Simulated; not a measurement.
Species: sum formula SiOCl2 (charge 0, singlet). 
Coordinates optimised at B3LYP-D3(BJ)/def2-TZVP:
SMILES: O=[Si](Cl)Cl
```xyz
4

Si    -0.3650    -0.3349    -0.0556
O     -1.4707    -1.3492    -0.2238
Cl    -0.4017     1.5671    -0.7259
Cl     1.3943    -0.6564     0.8770
```
Charge 0, spin multiplicity 1.

Property: vertical electron affinity (to the doublet state of charge -1; a negative value means that the extra electron is unbound and the number depends on the basis; each state is the SCF solution reached for its spin; for the doublet the Hartree-Fock reference is unstable and T1 is 0.019), in eV. Correlated levels leave the core frozen unless marked. Open shells are spin-unrestricted. No spin-orbit coupling. No relativistic terms. Anions need diffuse functions: aug- sets have them; def2-D sets add few. 

```tsv
level	program	vertical electron affinity (eV)
SVWN5/def2-TZVPD	unnamed code	0.74
PBE/def2-TZVPD	unnamed code	___
r2SCAN/def2-TZVPD	unnamed code	0.46
B3LYP/def2-TZVPD	unnamed code	0.56
PBE0/def2-TZVPD	unnamed code	0.49
BHLYP/def2-TZVPD	unnamed code	0.32
CAM-B3LYP/def2-TZVPD	unnamed code	0.48
wB97M-V/def2-TZVPD	unnamed code	0.35
wB97X-V/def2-TZVPD	unnamed code	___
wB97X/def2-TZVPD	unnamed code	___
B2PLYP/def2-TZVPD	unnamed code	___
CCSD/aug-cc-pV(D+d)Z	unnamed code	0.19
```

Question: Some entries are withheld; supply them.

Answer: 
- PBE/def2-TZVPD, vertical electron affinity (eV): 0.59
- wB97X-V/def2-TZVPD, vertical electron affinity (eV): 0.24
- wB97X/def2-TZVPD, vertical electron affinity (eV): 0.25
- B2PLYP/def2-TZVPD, vertical electron affinity (eV): 0.41
